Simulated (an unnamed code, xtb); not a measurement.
**Relative energy of two structures of BH5OSi2**

Structure a is a singlet given by its coordinates and structure b is `B1O[SiH2][SiH2]1`, a singlet. Both are isolated molecules in the gas phase, relaxed with PBE0-D3(BJ)/def2-SVP.

a (Å):

```
atom    x (Å)    y (Å)    z (Å)
   B   0.7861  -1.3293   0.7993
   O   0.0973  -2.3235  -1.6205
  Si  -0.5229  -2.4478  -0.1049
  Si   1.2531  -1.0447  -1.1618
   H   0.5990  -0.5357   1.6884
   H   1.4974  -2.3013   1.1012
   H  -1.6405  -3.4545  -0.0922
   H   0.8306   0.1911  -1.8874
   H   2.5862  -1.4643  -1.6889
```

Close contacts (Å): B1–Si3 1.94, B1–Si4 2.04, O2–Si3 1.64, O2–Si4 1.78, Si3–Si4 2.50, B1–H5 1.21, B1–H6 1.24, Si3–H7 1.50, Si4–H8 1.49, Si4–H9 1.49.

b (Å):

```yaml
atoms:
  - { symbol: B, position_ang: [-0.7646, -0.1001, -1.4138] }
  - { symbol: O, position_ang: [-1.5351, -0.6398, -0.4370] }
  - { symbol: Si, position_ang: [1.0499, 0.2151, -0.4705] }
  - { symbol: Si, position_ang: [-0.5251, -0.7269, 0.9800] }
  - { symbol: H, position_ang: [-1.1618, 0.0706, 2.0694] }
  - { symbol: H, position_ang: [2.2277, -0.6290, -0.8382] }
  - { symbol: H, position_ang: [-1.2107, 0.0811, -2.5239] }
  - { symbol: H, position_ang: [1.4958, 1.6117, -0.1782] }
  - { symbol: H, position_ang: [-0.4353, -2.1520, 1.4150] }
```

Energies in hartree; the thermal terms are from PBE0-D3(BJ)/def2-SVP harmonic frequencies (ideal gas, rigid rotor, one conformer each, 298.15 K, 1 atm) and include the zero-point energy:

|  | a | b |
| --- | --- | --- |
| E, CCSD(T)/def2-SVP | −680.585610 | −680.617969 |
| E, MP2/def2-SVP | −680.524642 | −680.553229 |
| E, MP2/def2-TZVPP | −680.979436 | −680.997032 |
| zero-point energy | 0.050257 | 0.051071 |
| H(298 K) − E | 0.057134 | 0.057701 |
| G(298 K) − E | 0.021211 | 0.022384 |

Question: Correct the CCSD(T) difference for the basis set by the MP2 change, then work out ΔE, ΔE₀, ΔH and ΔG for a → b in kcal/mol (1 Eh = 627.51 kcal/mol) and the equilibrium ratio [b]/[a].

Answer: 1. Differences b − a: CCSD(T) −0.032359, MP2 in the small set −0.028587, MP2 in the large set −0.017596 Eh.
2. ΔE = −0.032359 + (−0.017596 − (−0.028587)) = −0.021368 Eh = −13.41 kcal/mol.
3. ΔE₀ = ΔE + ΔZPE = −0.021368 + (+0.000814) Eh = −12.90 kcal/mol.
4. ΔH = ΔE + (+0.000567) Eh = −13.05 kcal/mol.
5. ΔG = ΔE + (+0.001173) Eh = −12.67 kcal/mol, so ΔS = (ΔH − ΔG)/T = −5.3 J/(mol K).
6. kT = 0.9442 mEh, so K = [b]/[a] = exp(−ΔG/kT) = exp(+21.39) ≈ 1.9 × 10^9.

Structure b is favoured at this temperature. An error of 1 kcal/mol in ΔG would change K by a factor of 5.4. The basis-set step is large, which makes the value less sure. Mirror images and further conformers aren't counted.

Other levels gave ΔE = −17.5 (PBE0-D3(BJ)/def2-SVP); −29.2 (HF/def2-SVP); −17.9 (MP2/def2-SVP); −20.3 (CCSD(T)/def2-SVP) kcal/mol. The correlated steps freeze 12 core orbitals. Programs: unnamed code.

The unnamed code was a development build.
